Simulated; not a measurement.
Reactions of AlH7OSi2, SMILES `O[SiH2][AlH][SiH3]`.

Program: an electronic-structure code. Geometries: PBE0-D4/def2-TZVP. ΔE: electronic, gas phase. CBS: MP2 limit from def2 TZ/QZ plus the TZ coupled-cluster correction, frozen cores. This one scheme is used for every species, atoms too. No spin–orbit coupling; open shells (•) take unrestricted orbitals. Spin–orbit coupling would lower the free atoms: a little for Al, O, Si. Elements past krypton have def2 core potentials. For Ge, Sn outer-core shells are correlated without core-valence functions, so the limit isn't a true one: a few kJ/mol of doubt a bond, and 10 to 20 or more in all where bonds break to atoms. Scalar relativity is left out up to krypton. Each species was taken in one conformer, which may not be the lowest. Close contacts that the SMILES don't draw, and that count in the energies: S···B 2.17 Å in `CBC(F)S`; Al···S 2.55 Å in `F[CH](S)[AlH][SiH3]`.

Order these by ΔE at CCSD(T)/CBS, lowest first. (Best estimate.)
A. `O[SiH2][AlH][SiH3]` + `CBC(F)S` → `F[CH](S)[AlH][SiH3]` + `CB[SiH2]O`
B. `O[SiH2][AlH][SiH3]` + `C=C[SiH2][SnH3]` → `[SiH3][AlH][SnH3]` + `C=C[SiH2][SiH2]O`
C. `O[SiH2][AlH][SiH3]` + `O[CH2][GeH3]` → `O[CH]([SiH3])[GeH3]` + `O[SiH2][AlH2]`
D. `O[SiH2][AlH][SiH3]` + `OC(F)(F)Cl` → `FC(F)([SiH3])Cl` + `[OH][AlH][SiH2]O`
E. `O[SiH2][AlH][SiH3]` + `CC(N)O` → `CC(O)N[SiH3]` + `O[SiH2][AlH2]`
F. `O[SiH2][AlH][SiH3]` + `CO[Si](N)(O)O` → `CO[Si](N)(O)[SiH3]` + `[OH][AlH][SiH2]O`
G. `O[SiH2][AlH][SiH3]` → Al• + 7 H• + O• + 2 Si•
H. `O[SiH2][AlH][SiH3]` + NH₃ → `[NH2][AlH][SiH2]O` + SiH₄

D (-1.50 eV), H (-0.97 eV), E (-0.38 eV), B (-0.22 eV), F (-0.04 eV), C (+0.18 eV), A (+0.28 eV), G (+33.64 eV).

Largest T1 diagnostic: 0.018, for Al•.

Wall times of runs on species here (4 to 15 atoms): PBE0-D4/def2-TZVP relaxation (20 runs), 2 to 97 s each on 2 to 4 threads, plus one NVIDIA H100 GPU for 2 of the runs; PBE0-D4/def2-TZVP vibrational analysis (11 runs), 7.5 s to 2.8 min each on 2 to 4 threads. They ran on various AMD EPYC, Arm Neoverse and Intel Xeon processors (where recorded). Some hosts and some GPUs were shared with other jobs. The program was a development build.
